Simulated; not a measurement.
Species: the berkelium ion Bk31+. Configuration: [Kr] 4d10 4f14 5s2 5p4.

All-electron calculation, scalar-relativistic Kohn-Sham, LDA (Slater exchange, VWN5 correlation), spin-polarised, spherical densities, finite nucleus; open shells are filled with parallel spins first (spin-orbit coupling, left out, can overturn this in heavy ions); Fermi nuclear charge, rms radius 5.82 fm (estimated from 0.836 A^(1/3) + 0.57 fm). Program: a radial shooting solver on a logarithmic mesh with Libxc functionals.

Energy parts (hartree):
part                       energy
total                 -31611.5197
kinetic                38084.0963
electron-nucleus      -78583.1400
Hartree                 9354.9561
exchange-correlation    -467.4321

Orbitals (lengths in bohr, moments of r in powers of bohr):
| orbital | occ. | eigenvalue (hartree) | <1/r> |
|---|---|---|---|
| 1s up | 1 | -4883.534 | 135.1 |
| 1s down | 1 | -4883.504 | 135.1 |
| 2s up | 1 | -959.5096 | 31.91 |
| 2s down | 1 | -959.4915 | 31.91 |
| 2p up | 3 | -788.5042 | 25.86 |
| 2p down | 3 | -788.4803 | 25.86 |
| 3s up | 1 | -270.7438 | 11.72 |
| 3s down | 1 | -270.7241 | 11.72 |
| 3p up | 3 | -223.8080 | 10.03 |
| 3p down | 3 | -223.7869 | 10.03 |
| 3d up | 5 | -186.3329 | 9.253 |
| 3d down | 5 | -186.3128 | 9.253 |
| 4s up | 1 | -94.38763 | 5.170 |
| 4s down | 1 | -94.35630 | 5.170 |
| 4p up | 3 | -78.92878 | 4.496 |
| 4p down | 3 | -78.89380 | 4.497 |
| 4d up | 5 | -64.57257 | 4.078 |
| 4d down | 5 | -64.53356 | 4.080 |
| 4f up | 7 | -49.88712 | 3.762 |
| 4f down | 7 | -49.84772 | 3.765 |
| 5s up | 1 | -43.77989 | 2.550 |
| 5s down | 1 | -43.62579 | 2.555 |
| 5p up | 3 | -38.17522 | 2.269 |
| 5p down | 1 | -38.01025 | 2.270 |

The highest occupied level is 5p down at -1034.3 eV. For comparison, the ionisation energy in NIST's Atomic Spectra Database is 1040 eV (theoretical). In exact Kohn-Sham theory the highest level is minus the ionisation energy, but local and semilocal functionals leave it too shallow, through self-interaction and a potential that decays too fast; potentials with the right tail come closer. The electron density at the nucleus is 1.05e+07 e/bohr^3 (large components only).

Run time: the run behind this took 0.25 s of wall time on one thread (processor not recorded).
